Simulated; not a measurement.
Values are calculated unless marked as measured or tabulated.
Ionisation ladder of krypton, from Kr to Kr12+. Each ion is in the ground configuration listed by NIST, and IE = E(next ion) - E(this ion). Level of theory: scalar-relativistic Kohn-Sham, r2SCAN, spin-polarised, spherical densities, finite nucleus; open shells are filled with parallel spins first; meta-GGA in the generalised Kohn-Sham scheme; Fermi nuclear charge, rms radius 4.1884 fm (a radial shooting solver on a logarithmic mesh with Libxc functionals).

species      configuration  IE, Delta-SCF (eV)  <r> HOMO (bohr)  IE, NIST (eV)       kind  error (eV)
Kr                    [Kr]              14.435             1.93         14.000       exp.      +0.435
Kr+      [Ar] 3d10 4s2 4p5              24.569             1.83         24.360       exp.      +0.209
Kr2+     [Ar] 3d10 4s2 4p4              35.171             1.74          35.84       exp.      -0.667
Kr3+     [Ar] 3d10 4s2 4p3              51.726             1.65           50.9       exp.      +0.876
Kr4+     [Ar] 3d10 4s2 4p2              64.629             1.59           64.7  semi-emp.      -0.061
Kr5+     [Ar] 3d10 4s2 4p1              77.637             1.54           78.5  semi-emp.      -0.853
Kr6+         [Ar] 3d10 4s2              109.03             1.37         109.13     theory        -0.1
Kr7+         [Ar] 3d10 4s1              126.45             1.33         125.80       exp.        +0.6
Kr8+             [Ar] 3d10              234.28            0.540            233  semi-emp.        +1.3
Kr9+              [Ar] 3d9              270.97            0.526            268     theory        +3.0
Kr10+             [Ar] 3d8              309.15            0.512            308     theory        +1.2
Kr11+             [Ar] 3d7              348.71            0.500            350     theory        -1.3
Kr12+             [Ar] 3d6              389.45            0.488            391     theory        -1.5

Reference values: NIST Atomic Spectra Database (exp. = measured, semi-emp. = semi-empirical, theory = theoretical value adopted there). Errors are taken from the NIST values before rounding. The ionisation energy per charge of the ion left behind rises most, in proportion, at Kr8+ ([Ar] 3d10), from 15.806 to 26.032 eV. Against the entries that are not theoretical the mean signed error is +0.5 % and the largest +3.1 %. Open shells are spherical and high-spin; term and fine-structure splittings are not resolved.

Timing: 14 timed runs behind this needed 0.16 to 5.3 s of wall time each (median 0.2 s), on one thread (processor not recorded).
